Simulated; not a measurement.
Consider the substitution at a C–O bond: `BO/C=N\[SiH3]` + H₂S → `[SiH3]/N=C\S` + `BO`.

Program: an electronic-structure code. Geometries: PBE0-D4/def2-TZVP. ΔE: electronic, gas phase. CCSD(T)/CBS is the MP2 limit (def2-TZVPP, def2-QZVPP) plus CCSD(T) − MP2 in def2-TZVPP, frozen cores. This one scheme is used for every species. Double bonds are as drawn, so ΔE can hold a change between cis and trans. Functionals use def2-TZVPP. Each species was taken in one conformer, which may not be the lowest.

(1) Is it downhill or uphill in electronic energy at CCSD(T)/CBS, and by how much? (Best estimate.)

(2) What do these levels give: PBE0-D4, PBE, revPBE, PBE0, r2SCAN0, LC-ωPBE, MP2/def2-SVP, CCSD/def2-SVP, CCSD/def2-TZVPP, HF/def2-QZVPP, MP2/def2-QZVPP, CCSD/CBS(def2)? (An estimate is asked.)

Largest T1 diagnostic among the species: 0.015.

Results:

(1) Computed: Downhill: ΔE = -6.2 kJ/mol.

(2) Computed: PBE0-D4 -10.6, PBE -16.9, revPBE -17.5, PBE0 -9.5, r2SCAN0 -6.1, LC-ωPBE -0.5, MP2/def2-SVP 1.8, CCSD/def2-SVP 9.9, CCSD/def2-TZVPP 1.8, HF/def2-QZVPP 16.7, MP2/def2-QZVPP -11.0, CCSD/CBS(def2) -2.2 kJ/mol.

At CCSD(T), def2-SVP lies +13.2 kJ/mol from the extrapolated value and def2-TZVPP +4.0 kJ/mol. From r2SCAN to r2SCAN0 (25 % exact exchange), in def2-TZVPP and without D4, ΔE moves by +5.0 kJ/mol.

Wall-clock times of runs on species here (3 to 11 atoms): CCSD(T)/def2-SVP single point (4 runs), 0.15 to 3.3 s each; PBE0-D4/def2-TZVP vibrational analysis (4 runs), 2.9 s to 1.9 min each. They ran on 2 to 4 threads of Arm Neoverse V2 (where recorded). Some hosts were shared, and the program was a development build.
